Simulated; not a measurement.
The numbers below are computed, except where a source is named.
Trend from O to Po: ionisation energy by Delta-SCF between NIST ground configurations, and size. Level of theory: Dirac Kohn-Sham, PBE, spin-unpolarised, spherical densities, point nucleus; open shells fill j = l - 1/2 first (a radial shooting solver on a logarithmic mesh with Libxc functionals).

species,configuration,IE (eV),NIST (eV),kind,-e(HOMO) (eV),outermost,<r> outermost (bohr)
O,[He] 2s2 2p4,16.411,13.618,exp.,9.013 (2p3/2),2p3/2,1.27
S,[Ne] 3s2 3p4,11.726,10.360,exp.,6.971 (3p3/2),3p3/2,2.08
Se,[Ar] 3d10 4s2 4p4,10.657,9.752,exp.,6.346 (4p3/2),4p3/2,2.32
Te,[Kr] 4d10 5s2 5p4,9.352,9.010,exp.,5.622 (5p3/2),5p3/2,2.72
Po,[Hg] 6p4,8.205,8.418,exp.,4.749 (6p3/2),6p3/2,2.98

Reference values: NIST Atomic Spectra Database (exp. = measured, semi-emp. = semi-empirical, theory = theoretical value adopted there). Spin polarisation and multiplet splitting are left out, so open shells lie too high by an amount that depends on their filling.

Beside tabulated values, note that spin-unpolarised runs miss the spin-polarisation part of the exchange energy of open shells.

Timing: 10 timed runs behind this took 0.05 to 0.19 s of wall time each (median 0.11 s), on one thread (processor not recorded).
